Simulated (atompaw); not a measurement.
Building the PAW (atompaw) potential for N (Z = 7) (PBE, scalar-relativistic).

```
Element                 : N
Generator               : atompaw 4.2.0.5
Type                    : PAW
Functional              : PBE
Relativity              : scalar-relativistic
Frozen core             : [He]
Valence charge          : 5
Reference configuration : 2s1.5 2p3.5
Partial waves           : 2s (bound): rc 1.20 bohr; 2s channel at -0.95 Ry: rc 1.20 bohr; 2p (bound): rc 2.30 bohr; 2p channel at 0.05 Ry: rc 2.30 bohr; 3d channel at -0.1 Ry: rc 2.30 bohr; 3d channel at 0.4 Ry: rc 2.30 bohr
Local potential         : vpsmatchnc scheme with l = 3 at 0 Ry, radius 1.55 bohr
Core correction         : smooth core density matched at 1.95 bohr
Augmentation charge     : besselshape compensation charge, radius 2.25 bohr; PAW radius 2.30 bohr; waves and projectors: custom polynom2 7 10 vanderbiltortho
```

All-electron outer shells of the reference configuration (PBE, scalar-relativistic, ld1.x):

```csv
shell,level (eV),outermost node (bohr),outermost maximum (bohr)
1s,-385.14,–,0.15
2s,-18.81,0.32,1.02
2p,-7.30,–,0.97
```

**Question.** Does the generator finish with these settings?

**Answer.** Yes, a potential is produced.

**Question.** Estimate the cutoffs (Ry, on a coarse ladder) from which the occupation-weighted sum of valence levels, in a spherical-Bessel basis at the reference potential, stays within 10 and 1 mRy of its value at 400 Ry.

**Answer.** 15 Ry and 21 Ry.

**Question.** Does the potential have ghost states?

**Answer.** No extra level below or beside the all-electron valence levels (s, p, d, f tested).

**Question.** Is the overlap operator S = 1 + Σ q|β⟩⟨β| positive definite (Bessel basis up to 400 Ry)?

**Answer.** Yes: its lowest eigenvalue is 0.42 (s channel).

Run time: the atompaw run behind this took 2.7 s on one thread (processor not recorded).
